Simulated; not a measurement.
Calculated with an electronic-structure code (gas phase, PBE0-D4/def2-TZVP geometries, no zero-point term in ΔE). CCSD(T)/CBS is the MP2 limit (def2-TZVPP, def2-QZVPP) plus CCSD(T) − MP2 in def2-TZVPP, frozen cores. DFT in def2-TZVPP. B3LYP here is the variant with VWN-RPA as its local correlation; programs differ in this. Each species was taken in one conformer, which may not be the lowest.

`BN([SiH3])CC=C` + `C=CCC` → `C=CC(=C)CC` + `BN(C)[SiH3]`  (formal exchange of groups at a C–C bond)

Q: Is it downhill or uphill in electronic energy at CCSD(T)/CBS, and by how much? (Best estimate.)

A: Computed: Downhill: ΔE = -19.5 kJ/mol.

Q: What do these levels give: LDA (SPW92), revPBE-D4, r2SCANh-D4, B2PLYP, BLYP, B3LYP, r2SCANh, MP2/def2-TZVPP, CCSD/def2-TZVPP, HF/def2-QZVPP, MP2/CBS(def2), CCSD/CBS(def2)? (Best estimate.)

A: The calculation gave: LDA (SPW92) -28.1, revPBE-D4 -25.3, r2SCANh-D4 -24.2, B2PLYP -21.0, BLYP -21.6, B3LYP -20.7, r2SCANh -24.2, MP2/def2-TZVPP -23.0, CCSD/def2-TZVPP -17.1, HF/def2-QZVPP -12.4, MP2/CBS(def2) -23.0, CCSD/CBS(def2) -17.1 kJ/mol.

Largest T1 diagnostic among the species: 0.012.

In def2-TZVPP, CCSD(T) changes the Hartree–Fock value by −7.1 kJ/mol (the triples alone add −2.4 kJ/mol) and MP2 changes it by −10.6 kJ/mol. Leaving LDA and LC-ωPBE aside and taking each functional with its dispersion term where it has one, the values, not all of them listed here, spread over 9.0 kJ/mol, from B97M-V to ωB97X-V. LDA lies −4.5 kJ/mol from PBE without D4.

Wall-clock times of runs on species here (12 to 16 atoms): revPBE-D4/def2-TZVPP single point (4 runs), 1.5 to 3.9 s each on 2 to 4 threads, plus one NVIDIA H100 GPU for one of the runs; CCSD(T)/def2-TZVPP single point (4 runs), 8 s to 11 min each on 2 to 4 threads, plus one NVIDIA H100 GPU for one of the runs. They ran on AMD EPYC 7R13 or AMD EPYC 9R45 (where recorded). Some hosts and some GPUs were shared with other jobs. The program was a development build.
